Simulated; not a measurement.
CH6FSi2 can be A, `F[SiH2]C[SiH2]`•, or B, `C[SiH](F)[SiH2]`•.

Calculated with an electronic-structure code (gas phase, PBE0-D4/def2-TZVP geometries, no zero-point term in ΔE). CCSD(T)/CBS adds triple-zeta CCSD(T) − MP2 to the extrapolated MP2 energy (def2 sets, frozen cores). DFT in def2-TZVPP. B3LYP here is the variant with VWN-RPA as its local correlation; programs differ in this. No spin–orbit coupling; open shells (•) take unrestricted orbitals. Each species was taken in one conformer, which may not be the lowest.

Task: Which is lower in electronic energy at CCSD(T)/CBS, and by how much? (An estimate is asked.)

Result: The calculation gave: B, by 9.1 kJ/mol.

Task: Give E(B) − E(A) in kJ/mol with ωB97M-V, PBE-D4, CCSD(T)/def2-SVP, B3LYP-D4, r2SCAN-D4, MP2/def2-TZVPP, HF/def2-TZVPP. (Estimate.)

Result: The calculation gave: ωB97M-V -7.5, PBE-D4 -22.1, CCSD(T)/def2-SVP -6.8, B3LYP-D4 -12.5, r2SCAN-D4 -15.1, MP2/def2-TZVPP -0.6, HF/def2-TZVPP -1.0. None reverses the order clearly.

Task: Does the order hold for the free energy at 298.15 K (harmonic terms from PBE0-D4)? (Estimate.)

Result: Computed: Yes: G(B) − G(A) = -5.0 kJ/mol, for one conformer each. Modes under 60 cm⁻¹, often nearly free rotors, make the harmonic entropy too high.

Largest T1 diagnostic: 0.013.

From PBE to PBE0 (25 % exact exchange), in def2-TZVPP and without D4, E(B) − E(A) moves by +4.6 kJ/mol. Leaving LDA and LC-ωPBE aside and taking each functional with its dispersion term where it has one, the values spread over 14.7 kJ/mol, from PBE-D4 to ωB97M-V. LDA lies +3.5 kJ/mol from PBE without D4.

Wall-clock times of runs on species here (10 atoms): PBE-D4/def2-TZVPP single point (2 runs), 2.5 to 3.2 s each; PBE0-D4/def2-TZVPP single point (2 runs), 3.4 to 4.1 s each; r2SCAN-D4/def2-TZVPP single point (2 runs), 4.9 to 7 s each; B97M-V/def2-TZVPP single point (2 runs), 8 to 12 s each; PBE0-D4/def2-TZVP relaxation (2 runs), 36 to 56 s each; CCSD(T)/def2-TZVPP single point (2 runs), 9 to 14 min each. They ran on 4 threads of AMD EPYC 7B13 or Arm Neoverse V2. The hosts were shared, and the program was a development build.
